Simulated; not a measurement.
Values are calculated unless marked as measured or tabulated.
Numerical settings for the hassium ion Hs2+, [Rn] 5f14 6d5 7s1. Level of theory: Dirac Kohn-Sham, PBEsol, spin-unpolarised, spherical densities, finite nucleus; open shells are shared between the two j in proportion to 2j + 1; Fermi nuclear charge, rms radius 5.97 fm (estimated from 0.836 A^(1/3) + 0.57 fm) (a radial shooting solver on a logarithmic mesh with Libxc functionals). The defaults (mesh step 0.008 in ln r, mesh end at 40 bohr or more with all orbitals vanishing there, Anderson mixing 0.5 over 9 steps, residual threshold near 1e-9 with the energy settled to 1e-9 hartree or 1e-11 of itself, here a cap of 89 iterations) give E = -42850.425 hartree and 6d5/2 at -22.195 eV in 15 iterations. Run on one thread of a shared host, so times are rough (Arm Neoverse V1): 0.22 s of CPU time, 0.22 s wall, 15 iterations on 2338 mesh points. Changes against that run (0 stands for a change within the tolerance of the run):

setting                     iterations         converged  E (mhartree)  e(6d5/2) (meV)  CPU (s)
mesh step in ln r 0.005             15               yes             0               0     0.34
mesh step in ln r 0.012             15               yes             0               0     0.16
mesh step in ln r 0.02              15               yes      +0.00477               0      0.1
mesh end (bohr) 12                  15               yes             0               0     0.21
mesh end (bohr) 2                   14  level above zero      +1.5e+04       +6.91e+04     0.16
residual threshold 0.1               9               yes             0           +1.24     0.17
residual threshold 1e-05            10               yes             0          -0.225     0.18
mixing 0.01                         23               yes             0               0     0.34
linear mixing, mixing 0.05          89                no        +0.202           -60.2      1.1
linear mixing, mixing 0.8           89                no      +0.00564            -9.6      1.4
mixing history 2                    20               yes             0               0     0.27
iteration cap 3                      3                no          +120            -242     0.07

Settled on a wrong energy, with an occupied level pushed above zero by the early mesh end: mesh end (bohr) 2 (+15 hartree). Apart from these: no run marked as converged misses the energy by more than 1 mhartree. A mesh that ends early acts as a hard wall.
